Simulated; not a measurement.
Input (B3LYP-D3(BJ)/def2-TZVP):

Input:
```yaml
crystal:
  periodic: [false, false, false]
  atoms:
    - {symbol: F, position_ang: [0.66129131, 0.55969475, -0.91586189]}
    - {symbol: H, position_ang: [0.63578828, 0.50609220, -1.85111092]}
    - {symbol: O, position_ang: [-0.64788078, -0.54862392, 0.88881943]}
    - {symbol: H, position_ang: [-0.09629522, -1.12242228, 1.45431959]}
    - {symbol: H, position_ang: [-0.13496538, -0.11661944, 0.11449407]}
    - {symbol: H, position_ang: [-1.17310316, 0.08468821, 1.41449881]}
basis:
  gaussian:
    orbitals: def2-TZVP
hamiltonian:
  xc: b3lyp
  dispersion: d3bj
total_charge: 1
phonons: {temperatures: {t_min: 298.15, t_max: 298.15, t_step: 100}}
```

Output:

```
Functional definition: B3LYP
integrals: 0.01 GiB planned
483 factors; their error is unknown
mean field: 0.16 GiB planned
mean field evaluation 1: about -4808.9851 eV, gradient 1.0e2 eV
mean field evaluation 2: about -4792.3943 eV, gradient 1.5e2 eV
mean field evaluation 4: about -4823.4286 eV, gradient 6.2e0 eV
mean field evaluation 8: about -4823.4875 eV, gradient 2.4e-2 eV
mean field -4823.48753957 eV, -177.2598976019 hartree, gradient 2.0e-5 eV, S^2 0.000000; 0 other end points of the search recorded, 0 dependent functions left out
the calculation of the forces begins
reference -4823.48768048 eV, -177.2599027801 hartree; 10, 10 occupied and 76, 76 virtual orbitals, 483 factors
these checks for a lower state are left out or cut short: stability, starts, cluster_reference, orbital_swaps, neighbouring_geometries, increment
integrals: 0.01 GiB planned
483 factors; their error is unknown
mean field: 0.16 GiB planned
mean field evaluation 16: about -4823.4800 eV, gradient 3.5e-1 eV
mean field -4823.48753703 eV, -177.2598975085 hartree, gradient 2.9e-6 eV, S^2 0.000000; 0 other end points of the search recorded, 0 dependent functions left out
the calculation of the forces begins
reference -4823.48767796 eV, -177.2599026875 hartree; 10, 10 occupied and 76, 76 virtual orbitals, 483 factors
these checks for a lower state are left out or cut short: stability, starts, cluster_reference, orbital_swaps, neighbouring_geometries, increment
integrals: 0.01 GiB planned
483 factors; their error is unknown
mean field: 0.16 GiB planned
mean field -4823.48751533 eV, -177.2598967111 hartree, gradient 2.9e-6 eV, S^2 0.000000; 0 other end points of the search recorded, 0 dependent functions left out
the calculation of the forces begins
reference -4823.48765622 eV, -177.2599018886 hartree; 10, 10 occupied and 76, 76 virtual orbitals, 483 factors
these checks for a lower state are left out or cut short: stability, starts, cluster_reference, orbital_swaps, neighbouring_geometries, increment
integrals: 0.01 GiB planned
483 factors; their error is unknown
mean field: 0.16 GiB planned
mean field evaluation 32: about -4823.4799 eV, gradient 3.7e-1 eV
mean field -4823.48746346 eV, -177.2598948048 hartree, gradient 2.9e-6 eV, S^2 0.000000; 0 other end points of the search recorded, 0 dependent functions left out
the calculation of the forces begins
reference -4823.48760433 eV, -177.2598999818 hartree; 10, 10 occupied and 76, 76 virtual orbitals, 483 factors
these checks for a lower state are left out or cut short: stability, starts, cluster_reference, orbital_swaps, neighbouring_geometries, increment
integrals: 0.01 GiB planned
483 factors; their error is unknown
mean field: 0.16 GiB planned
mean field -4823.48744455 eV, -177.2598941100 hartree, gradient 2.9e-6 eV, S^2 0.000000; 0 other end points of the search recorded, 0 dependent functions left out
the calculation of the forces begins
reference -4823.48758549 eV, -177.2598992895 hartree; 10, 10 occupied and 76, 76 virtual orbitals, 483 factors
these checks for a lower state are left out or cut short: stability, starts, cluster_reference, orbital_swaps, neighbouring_geometries, increment
integrals: 0.01 GiB planned
483 factors; their error is unknown
mean field: 0.16 GiB planned
mean field -4823.48754450 eV, -177.2598977831 hartree, gradient 2.9e-6 eV, S^2 0.000000; 0 other end points of the search recorded, 0 dependent functions left out
the calculation of the forces begins
reference -4823.48768542 eV, -177.2599029617 hartree; 10, 10 occupied and 76, 76 virtual orbitals, 483 factors
these checks for a lower state are left out or cut short: stability, starts, cluster_reference, orbital_swaps, neighbouring_geometries, increment
integrals: 0.01 GiB planned
[...]
mean field -4823.48744581 eV, -177.2598941563 hartree, gradient 2.9e-6 eV, S^2 0.000000; 0 other end points of the search recorded, 0 dependent functions left out
the calculation of the forces begins
reference -4823.48758667 eV, -177.2598993326 hartree; 10, 10 occupied and 76, 76 virtual orbitals, 483 factors
these checks for a lower state are left out or cut short: stability, starts, cluster_reference, orbital_swaps, neighbouring_geometries, increment
integrals: 0.01 GiB planned
483 factors; their error is unknown
mean field: 0.16 GiB planned
mean field -4823.48747012 eV, -177.2598950498 hartree, gradient 2.8e-6 eV, S^2 0.000000; 0 other end points of the search recorded, 0 dependent functions left out
the calculation of the forces begins
reference -4823.48761100 eV, -177.2599002270 hartree; 10, 10 occupied and 76, 76 virtual orbitals, 483 factors
these checks for a lower state are left out or cut short: stability, starts, cluster_reference, orbital_swaps, neighbouring_geometries, increment
integrals: 0.01 GiB planned
483 factors; their error is unknown
mean field: 0.16 GiB planned
mean field -4823.48748898 eV, -177.2598957429 hartree, gradient 2.9e-6 eV, S^2 0.000000; 0 other end points of the search recorded, 0 dependent functions left out
the calculation of the forces begins
reference -4823.48762992 eV, -177.2599009222 hartree; 10, 10 occupied and 76, 76 virtual orbitals, 483 factors
these checks for a lower state are left out or cut short: stability, starts, cluster_reference, orbital_swaps, neighbouring_geometries, increment
integrals: 0.01 GiB planned
483 factors; their error is unknown
mean field: 0.16 GiB planned
mean field evaluation 96: about -4823.4873 eV, gradient 5.9e-3 eV
mean field -4823.48733137 eV, -177.2598899507 hartree, gradient 2.9e-6 eV, S^2 0.000000; 0 other end points of the search recorded, 0 dependent functions left out
the calculation of the forces begins
reference -4823.48747229 eV, -177.2598951293 hartree; 10, 10 occupied and 76, 76 virtual orbitals, 483 factors
these checks for a lower state are left out or cut short: stability, starts, cluster_reference, orbital_swaps, neighbouring_geometries, increment
integrals: 0.01 GiB planned
483 factors; their error is unknown
mean field: 0.16 GiB planned
mean field -4823.48734099 eV, -177.2598903042 hartree, gradient 2.9e-6 eV, S^2 0.000000; 0 other end points of the search recorded, 0 dependent functions left out
the calculation of the forces begins
reference -4823.48748189 eV, -177.2598954821 hartree; 10, 10 occupied and 76, 76 virtual orbitals, 483 factors
these checks for a lower state are left out or cut short: stability, starts, cluster_reference, orbital_swaps, neighbouring_geometries, increment
integrals: 0.01 GiB planned
483 factors; their error is unknown
mean field: 0.16 GiB planned
mean field -4823.48748650 eV, -177.2598956517 hartree, gradient 2.9e-6 eV, S^2 0.000000; 0 other end points of the search recorded, 0 dependent functions left out
the calculation of the forces begins
reference -4823.48762743 eV, -177.2599008308 hartree; 10, 10 occupied and 76, 76 virtual orbitals, 483 factors
these checks for a lower state are left out or cut short: stability, starts, cluster_reference, orbital_swaps, neighbouring_geometries, increment
integrals: 0.01 GiB planned
483 factors; their error is unknown
mean field: 0.17 GiB planned
mean field -4823.48748580 eV, -177.2598956261 hartree, gradient 2.9e-6 eV, S^2 0.000000; 0 other end points of the search recorded, 0 dependent functions left out
the calculation of the forces begins
reference -4823.48762669 eV, -177.2599008034 hartree; 10, 10 occupied and 76, 76 virtual orbitals, 483 factors
these checks for a lower state are left out or cut short: stability, starts, cluster_reference, orbital_swaps, neighbouring_geometries, increment
integrals: 0.01 GiB planned
483 factors; their error is unknown
mean field: 0.16 GiB planned
mean field -4823.48747550 eV, -177.2598952475 hartree, gradient 2.9e-6 eV, S^2 0.000000; 0 other end points of the search recorded, 0 dependent functions left out
the calculation of the forces begins
reference -4823.48761639 eV, -177.2599004249 hartree; 10, 10 occupied and 76, 76 virtual orbitals, 483 factors
these checks for a lower state are left out or cut short: stability, starts, cluster_reference, orbital_swaps, neighbouring_geometries, increment
integrals: 0.01 GiB planned
483 factors; their error is unknown
mean field: 0.16 GiB planned
mean field evaluation 128: about -4823.4801 eV, gradient 8.4e-5 eV
mean field -4823.48749103 eV, -177.2598958182 hartree, gradient 2.9e-6 eV, S^2 0.000000; 0 other end points of the search recorded, 0 dependent functions left out
the calculation of the forces begins
reference -4823.48763197 eV, -177.2599009974 hartree; 10, 10 occupied and 76, 76 virtual orbitals, 483 factors
these checks for a lower state are left out or cut short: stability, starts, cluster_reference, orbital_swaps, neighbouring_geometries, increment
integrals: 0.01 GiB planned
483 factors; their error is unknown
mean field: 0.16 GiB planned
mean field -4823.48749043 eV, -177.2598957962 hartree, gradient 2.9e-6 eV, S^2 0.000000; 0 other end points of the search recorded, 0 dependent functions left out
the calculation of the forces begins
reference -4823.48763137 eV, -177.2599009756 hartree; 10, 10 occupied and 76, 76 virtual orbitals, 483 factors
these checks for a lower state are left out or cut short: stability, starts, cluster_reference, orbital_swaps, neighbouring_geometries, increment
integrals: 0.01 GiB planned
483 factors; their error is unknown
mean field: 0.16 GiB planned
mean field -4823.48746997 eV, -177.2598950443 hartree, gradient 2.9e-6 eV, S^2 0.000000; 0 other end points of the search recorded, 0 dependent functions left out
the calculation of the forces begins
reference -4823.48761085 eV, -177.2599002215 hartree; 10, 10 occupied and 76, 76 virtual orbitals, 483 factors
these checks for a lower state are left out or cut short: stability, starts, cluster_reference, orbital_swaps, neighbouring_geometries, increment
integrals: 0.01 GiB planned
483 factors; their error is unknown
mean field: 0.16 GiB planned
mean field -4823.48749738 eV, -177.2598960516 hartree, gradient 2.9e-6 eV, S^2 0.000000; 0 other end points of the search recorded, 0 dependent functions left out
the calculation of the forces begins
reference -4823.48763829 eV, -177.2599012296 hartree; 10, 10 occupied and 76, 76 virtual orbitals, 483 factors
these checks for a lower state are left out or cut short: stability, starts, cluster_reference, orbital_swaps, neighbouring_geometries, increment
integrals: 0.01 GiB planned
483 factors; their error is unknown
mean field: 0.16 GiB planned
mean field evaluation 160: about -4823.4875 eV, gradient 5.9e-3 eV
mean field -4823.48749594 eV, -177.2598959986 hartree, gradient 2.9e-6 eV, S^2 0.000000; 0 other end points of the search recorded, 0 dependent functions left out
the calculation of the forces begins
reference -4823.48763685 eV, -177.2599011771 hartree; 10, 10 occupied and 76, 76 virtual orbitals, 483 factors
these checks for a lower state are left out or cut short: stability, starts, cluster_reference, orbital_swaps, neighbouring_geometries, increment
integrals: 0.01 GiB planned
483 factors; their error is unknown
mean field: 0.16 GiB planned
mean field -4823.48750137 eV, -177.2598961981 hartree, gradient 2.9e-6 eV, S^2 0.000000; 0 other end points of the search recorded, 0 dependent functions left out
the calculation of the forces begins
reference -4823.48764229 eV, -177.2599013768 hartree; 10, 10 occupied and 76, 76 virtual orbitals, 483 factors
these checks for a lower state are left out or cut short: stability, starts, cluster_reference, orbital_swaps, neighbouring_geometries, increment
integrals: 0.01 GiB planned
483 factors; their error is unknown
mean field: 0.16 GiB planned
mean field -4823.48750110 eV, -177.2598961880 hartree, gradient 2.9e-6 eV, S^2 0.000000; 0 other end points of the search recorded, 0 dependent functions left out
the calculation of the forces begins
reference -4823.48764199 eV, -177.2599013658 hartree; 10, 10 occupied and 76, 76 virtual orbitals, 483 factors
Total energy: -4823.54707266 eV, -177.2620854028 hartree
Atom 0 at     0.661291     0.559695    -0.915862 Å, force    -0.000026    -0.000013     0.000302 eV/Å
Atom 1 at     0.635788     0.506092    -1.851111 Å, force     0.000035     0.000023    -0.000263 eV/Å
Atom 2 at    -0.647881    -0.548624     0.888819 Å, force    -0.000271    -0.000293    -0.001550 eV/Å
Atom 3 at    -0.096295    -1.122422     1.454320 Å, force     0.001003    -0.000904     0.000867 eV/Å
Atom 4 at    -0.134965    -0.116619     0.114494 Å, force     0.000070     0.000057    -0.000155 eV/Å
Atom 5 at    -1.173103     0.084688     1.414499 Å, force    -0.000811     0.001130     0.000800 eV/Å
Dipole moment:    -0.266695    -0.225307     0.381926 e Å
Vibrations: 168.54 330.77 365.33 381.14 547.22 998.46 1660.18 1671.23 2834.46 3644.88 3712.28 3898.23 cm⁻¹, zero-point energy 1.253029 eV
```

It need not be the lowest isomer of its formula.
